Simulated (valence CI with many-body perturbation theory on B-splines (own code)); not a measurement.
# Hyperfine factors and g values of Bk92+

Calculated by valence CI with perturbative core correlation (CI+MBPT): three valence electrons over a frozen Dirac-Fock core [He], radial functions for each j: 11 s, 11 p, 9 d, 7 f, 5 g, 2 h, 1 i, with the one-electron correlation potential Σ1, the two-electron term Σ2, the three-electron term Σ3, Breit, model QED; selected CI, second order for the rest (own B-spline code, finite nucleus).

The last digits are not significant, and no measured levels were compared; by estimate large intervals hold to a few tenths of a per cent, small ones and those within an open d or f shell to about a per cent.

A/g_I is the dipole constant over the nuclear g factor μ/I (μ in nuclear magnetons, uniformly magnetised nucleus), B/Q the quadrupole constant per barn. Both hold the static response of the core; the bare values leave it out. Large factors of s and p1/2 electrons are usually good to 5 to 10 %; those of open d and f shells near neutrality can be off by tens of per cent, and small factors of p3/2, d and f electrons come from cancelling terms and can be off by a factor of two or in sign, in half-filled shells by more. B is blank for J = 1/2, where it vanishes, and for nearly pure S terms. Energies count from the lowest level.

Levels are named by their leading jj configuration (3d3/2^4 stands for four electrons in 3d with j = 3/2), which in mixed levels can hold well under half, so a name can repeat and another be missing. Letters in brackets count levels of one name in rising energy.

| Level | E (Ry) | g | A/g_I (MHz) | A/g_I bare | B/Q (MHz/b) | B/Q bare |
| --- | --- | --- | --- | --- | --- | --- |
| (2s^2 2p1/2) J=1/2 | 0.0 | 0.569 | 3.47e+07 | 3.46e+07 |  |  |
| (2s 2p1/2^2) J=1/2 | 32.9 | 1.936 | 9.67e+07 | 9.57e+07 |  |  |
| (2s^2 2p3/2) J=3/2 | 390.9 | 1.269 | 2100000 | 2130000 | 4400000 | 4410000 |
| (2s 2p1/2 2p3/2) J=3/2 [a] | 414.2 | 1.581 | 2.12e+07 | 2.10e+07 | 3440000 | 3440000 |
| (2s 2p1/2 2p3/2) J=5/2 | 417.3 | 1.262 | 2.76e+07 | 2.74e+07 | 4110000 | 4120000 |
| (2s 2p1/2 2p3/2) J=3/2 [b] | 425.8 | 0.949 | -84200 | 55100 | 2040000 | 2040000 |
| (2s 2p1/2 2p3/2) J=1/2 | 425.9 | 1.276 | -4.05e+07 | -4.00e+07 |  |  |
| (2p1/2^2 2p3/2) J=3/2 | 459.2 | 1.274 | 1970000 | 2070000 | 4310000 | 4320000 |
| (2s 2p3/2^2) J=5/2 | 806.6 | 1.392 | 2.12e+07 | 2.10e+07 | 278000 | 279000 |
| (2s 2p3/2^2) J=1/2 | 818.5 | 1.894 | 9.76e+07 | 9.67e+07 |  |  |
| (2s 2p3/2^2) J=3/2 | 818.6 | 1.141 | -1.71e+07 | -1.68e+07 | -226000 | -226000 |
| (2p1/2 2p3/2^2) J=3/2 | 844.4 | 1.409 | -4580000 | -4440000 | 112000 | 112000 |
| (2p1/2 2p3/2^2) J=5/2 | 845.8 | 1.129 | 8570000 | 8610000 | -8970 | -8980 |
| (2p1/2 2p3/2^2) J=1/2 | 852.4 | 0.569 | 3.49e+07 | 3.47e+07 |  |  |
| (2p3/2^3) J=3/2 | 1240.5 | 1.264 | 2010000 | 2100000 | -4450000 | -4450000 |
| (2s^2 3s) J=1/2 | 1521.3 | 1.962 | 2.88e+07 | 2.86e+07 |  |  |
| (2s^2 3p1/2) J=1/2 | 1531.6 | 0.634 | 1.07e+07 | 1.07e+07 |  |  |
| (2s 2p1/2 3s) J=1/2 [a] | 1543.2 | 2.342 | 5.75e+07 | 5.69e+07 |  |  |
| (2s 2p1/2 3s) J=3/2 | 1545.7 | 1.484 | 5.37e+07 | 5.32e+07 | -181000 | -181000 |
| (2s 2p1/2 3s) J=1/2 [b] | 1549.6 | 0.617 | 4.96e+07 | 4.94e+07 |  |  |
| (2s 2p1/2 3p1/2) J=1/2 [a] | 1551.8 | 0.224 | -3760000 | -3560000 |  |  |
| (2s 2p1/2 3p1/2) J=3/2 | 1554.2 | 1.039 | 4.77e+07 | 4.74e+07 | -173000 | -173000 |
| (2s 2p1/2 3p1/2) J=1/2 [b] | 1560.2 | 1.855 | 9.89e+07 | 9.80e+07 |  |  |
| (2p1/2^2 3s) J=1/2 | 1581.5 | 1.965 | 2.82e+07 | 2.80e+07 |  |  |
| (2p1/2^2 3p1/2) J=1/2 | 1589.2 | 0.625 | 1.09e+07 | 1.09e+07 |  |  |
| (2s^2 3p3/2) J=3/2 | 1647.1 | 1.305 | 652000 | 668000 | 1430000 | 1440000 |
| (2s^2 3d3/2) J=3/2 | 1652.8 | 0.772 | 411000 | 411000 | 280000 | 281000 |
| (2s 2p1/2 3p3/2) J=3/2 [a] | 1668.9 | 1.374 | 4010000 | 3990000 | 1410000 | 1410000 |
| (2s 2p1/2 3p3/2) J=5/2 | 1671.5 | 1.280 | 2.66e+07 | 2.64e+07 | 1250000 | 1250000 |
| (2s 2p1/2 3p3/2) J=3/2 [b] | 1672.2 | 1.219 | 1.48e+07 | 1.47e+07 | 432000 | 432000 |
| (2s 2p1/2 3p3/2) J=1/2 | 1672.5 | 1.344 | -4.31e+07 | -4.27e+07 |  |  |
| (2s 2p1/2 3d3/2) J=3/2 [a] | 1673.6 | 0.580 | -7330000 | -7230000 | 269000 | 270000 |
| (2s 2p1/2 3d3/2) J=5/2 | 1676.3 | 0.965 | 2.67e+07 | 2.65e+07 | 109000 | 110000 |
| (2s 2p1/2 3d3/2) J=3/2 [b] | 1677.8 | 1.095 | 2.56e+07 | 2.53e+07 | 192000 | 193000 |
| (2s 2p1/2 3d3/2) J=1/2 | 1678.2 | 0.453 | -4.35e+07 | -4.32e+07 |  |  |
| (2s^2 3d5/2) J=5/2 | 1680.3 | 1.175 | 414000 | 412000 | 302000 | 303000 |
| (2s 2p1/2 3d5/2) J=5/2 [a] | 1701.6 | 1.282 | 5560000 | 5490000 | 286000 | 287000 |
| (2s 2p1/2 3d5/2) J=7/2 | 1704.2 | 1.194 | 1.91e+07 | 1.89e+07 | 102000 | 103000 |
| (2s 2p1/2 3d5/2) J=3/2 | 1704.5 | 1.201 | -1.51e+07 | -1.50e+07 | 674000 | 675000 |
| (2s 2p1/2 3d5/2) J=5/2 [b] | 1705.3 | 1.069 | 2320000 | 2330000 | 362000 | 363000 |

The run behind this took 1.9 min of wall time on one thread of Arm Neoverse V2. The host was shared, so the time is rough.
